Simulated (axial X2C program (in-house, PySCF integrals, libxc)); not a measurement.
# NhF⁻: properties at the nuclei

Computed with an axial X2C code built on PySCF integrals: two-component X2C with atomic mean-field Coulomb and Gaunt terms, Gaussian nuclei, basis Nh dyall-acv3z, F dyall-av3z with contracted cores.

R = 2.480 Å (near the PBE0 minimum at charge -1 of the determinant lowest at the starting distance; the state shown can have its own minimum elsewhere).

Input and command:
```json
{"zs": [113, 9], "q": -1, "bas": ["dyall-acv3z", "dyall-av3z"], "r0": 2.0, "levels": ["PBE0", "HF", "PBE", "LDA", "BHandHLYP"], "nst": 3}
```
```bash
python soeom_b.py task.json out
```

Keys: zs atomic numbers; q charge; bas basis sets; r0 starting distance in Å; levels methods; nst determinants followed.

Determinant lowest in the PBE0 search, Ω = 1/2 (⟨Sz⟩ = -0.32, ⟨Lz⟩ = 0.82 at PBE0), spin on the atoms Nh -0.34, F 0.02:

```csv
level,Eeff magnitude (GV/cm),Ws magnitude Nh (kHz),A∥/gI Nh (MHz),qzz Nh (a.u.),A∥/gI F (MHz),qzz F (a.u.)
PBE0,438,2230,37600,0.85,75.3,0.62
HF,727,3730,49700,3.22,69.2,0.31
PBE,328,1670,30600,-0.58,75.7,0.73
LDA,349,1770,31700,-0.31,77.7,0.71
BHandHLYP,552,2830,40700,1.34,73.6,0.47
```

Determinant 1.42 eV from it at PBE0 and this distance, Ω = 3/2 (⟨Sz⟩ = 0.50, ⟨Lz⟩ = 1.00 at PBE0), spin on the atoms Nh 0.51, F 0.00:

```json
{"level": "PBE0", "Eeff magnitude (GV/cm)": "12.5", "Ws magnitude Nh (kHz)": "21.8", "A∥/gI Nh (MHz)": "-657", "qzz Nh (a.u.)": "-11.71", "A∥/gI F (MHz)": "3.01", "qzz F (a.u.)": "1.14"}
{"level": "HF", "Eeff magnitude (GV/cm)": "15.4", "Ws magnitude Nh (kHz)": "26.8", "A∥/gI Nh (MHz)": "-759", "qzz Nh (a.u.)": "-12.35", "A∥/gI F (MHz)": "1.24", "qzz F (a.u.)": "0.79"}
{"level": "PBE", "Eeff magnitude (GV/cm)": "8.45", "Ws magnitude Nh (kHz)": "14.9", "A∥/gI Nh (MHz)": "-494", "qzz Nh (a.u.)": "-10.98", "A∥/gI F (MHz)": "3.76", "qzz F (a.u.)": "1.17"}
{"level": "LDA", "Eeff magnitude (GV/cm)": "8.19", "Ws magnitude Nh (kHz)": "14.7", "A∥/gI Nh (MHz)": "-444", "qzz Nh (a.u.)": "-10.29", "A∥/gI F (MHz)": "4.74", "qzz F (a.u.)": "1.16"}
{"level": "BHandHLYP", "Eeff magnitude (GV/cm)": "15.4", "Ws magnitude Nh (kHz)": "27.3", "A∥/gI Nh (MHz)": "-551", "qzz Nh (a.u.)": "-10.90", "A∥/gI F (MHz)": "3.63", "qzz F (a.u.)": "0.99"}
```

Eeff is the effective electric field on the electron electric dipole moment in this Ω state and Ws the scalar–pseudoscalar constant of the nucleus named (defined with the proton number Z and per Ω); A∥ (defined per Ω) follows by multiplying with gI = μI/(I μN); qzz is the electric field gradient, eQq0 = 234.96 MHz × Q/barn × qzz. The operators were transformed with the bare-nucleus X2C matrices; with these basis sets, hyperfine constants and field gradients can be off by tens of per cent, and where levels differ in sign neither size nor sign is settled.

With gI(19F) = 5.2577 (g factors from the IAEA table of nuclear moments by Stone), turn the PBE0 values of the first state into constants in MHz.

A∥(19F) = 75.3 × 5.2577 = 396 MHz.

Each state is one determinant with collinear spin. Unrestricted Hartree–Fock can overshoot spin polarisation at the nuclei. For an anion, determinants above electron detachment, or with a positive highest level, are held by the basis set. Where Eeff spreads by more than a factor of two the levels disagree and none is to be relied on. The search compared states at one distance, so a state with another bond length can lie lower. Where a field gradient or hyperfine factor spreads by more than a factor of two over the levels, a constant derived from it is not to be relied on. PBE0 term energies can be off by some tenths of an eV.

Cost: of two timed runs behind this (inputs of 2 atoms), the shorter needed 8.9 s of wall time and the longer 10 s, on one thread of Arm Neoverse N1. The hosts were shared with other jobs, which can slow a run.
